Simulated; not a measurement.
**Worked example: the step energy**

An elementary step of CH10OSi2, singlet (CH₆OSi ([CH3][O][SiH3]) + SiH₄ → CH₈OSi₂ ([CH3][O][SiH2][SiH3]) + H₂; Si–H, H–Si broken or loosened, Si–Si, H–H formed or tightened). “Start” and “end” are the PBE0-D4/def2-TZVP structures reached by relaxing down either side of its saddle point, with the molecules still in contact.

Program: an electronic-structure code. Basis: def2-TZVPP and def2-QZVPP. Cores are frozen in the correlated methods.

Energies in eV:

| quantity | end | start |
| --- | --- | --- |
| Hartree–Fock, triple zeta (X = 3) | -18952.18848 | -18952.70209 |
| Hartree–Fock, quadruple zeta (X = 4) | -18952.85368 | -18953.37569 |
| MP2 correlation, X = 3 | -19.02969 | -18.80756 |
| MP2 correlation, X = 4 | -20.40567 | -20.16358 |
| CCSD(T) correlation, X = 3 | -21.48429 | -21.25958 |

(1) Work out the step energy at the basis limit: extrapolate Hartree–Fock as E(X) = E∞ + A exp(−7.88 √X) and the MP2 correlation as E(X) = E∞ + B X^−2.97 (the exponents that Neese and Valeev fitted for def2-TZVPP and QZVPP), then add CCSD(T) − MP2 in triple zeta.

T1 diagnostic: at most 0.014.

Answers

(1) Each step is linear, so take the differences first (end − start): Hartree–Fock 0.51361 (X = 3) and 0.52201 (X = 4); MP2 correlation -0.22213 and -0.24209; CCSD(T) correlation -0.22471.
Two points give E∞ = E(4) + w [E(4) − E(3)], with w = 1/(exp(7.88 (2 − √3)) − 1) = 0.1377 for Hartree–Fock and w = 1/((4/3)^2.97 − 1) = 0.7407 for the correlation.
Hartree–Fock: 0.52201 + 0.1377 × 0.00840 = 0.5232 eV.
MP2 correlation: -0.24209 + 0.7407 × (-0.01996) = -0.2569 eV.
CCSD(T) − MP2: -0.22471 − (-0.22213) = -0.0026 eV.
Sum: 0.5232 + (-0.2569) + (-0.0026) = 0.2637 eV, or 6.08 kcal/mol. Plain CCSD(T) in triple zeta gives 0.2889 eV, so the larger basis shifts the result by -0.0252 eV.

Labels in which every atom is bracketed show which atoms are joined, not bond orders.

For scale, one of the runs: CCSD(T)/def2-TZVPP, 286 basis functions, launched by `dft run in.yaml --threads 8 --pin off --events-out ev --progress --plain --max-ram 19148MiB`. The run took 37 s on 8 CPU threads of an Intel Xeon 6975P-C (shared host), with 8.8 GiB of host memory at its peak.
